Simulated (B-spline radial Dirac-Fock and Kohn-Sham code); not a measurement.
**How the binding energies of Th⁶⁴⁺ add up**

System: thorium as Th⁶⁴⁺ in the configuration 1s2 2s2 2p6 3s2 3p6 3d8; nuclear rms radius 5.7848 fm (A = 232).

Level of theory: Dirac-Fock (average of configuration) total-energy differences with a finite nucleus, the Breit interaction including its frequency dependence, and self-energy and vacuum-polarisation corrections; a B-spline atomic structure program. No correlation. Energies are counted from the vacuum level.

All terms are in eV, carry their sign (relaxation lowers the binding energy) and add up to the binding energy; ⟨r⟩ is the mean radius of the orbital in the initial state.

```csv
subshell,−ε (Koopmans),relaxation,Breit,QED,binding energy,⟨r⟩ (bohr)
K,114775.4,-53.60,-442.65,-237.24,114041.9,0.014
L1,24861.2,-17.87,-55.49,-39.15,24748.7,0.058
L2,24109.7,-22.34,-90.70,-2.90,23993.8,0.047
L3,20644.8,-17.89,-49.43,-5.21,20572.3,0.057
M1,9147.0,-2.67,-12.75,-9.88,9121.7,0.148
M2,8821.5,-3.36,-20.63,-1.16,8796.4,0.139
M3,7965.3,-2.49,-10.99,-1.63,7950.2,0.155
"M4,5",7388.5,-3.49,-7.73,0.21,7377.5,0.138
```

For the deepest level, K (1s), the Breit terms make up -0.388 % of the binding energy, QED -0.208 % and orbital relaxation -0.047 %.

Going to the tabulated ground configuration of the next ion removes an electron from M4,5 (3d), computed at 7377.5 eV. NIST lists 7299 ± 24 eV as the ionisation energy of this species (theoretical), -78.53 eV from the computed value. Where a p, d or f shell is open in either ion the computed value averages over both j values and all terms, while the table refers to the lowest levels; that difference holds spin-orbit splitting (largest in heavy or highly charged ions), term energies where several electrons share open shells, and correlation, and it can reach 10 % or more.
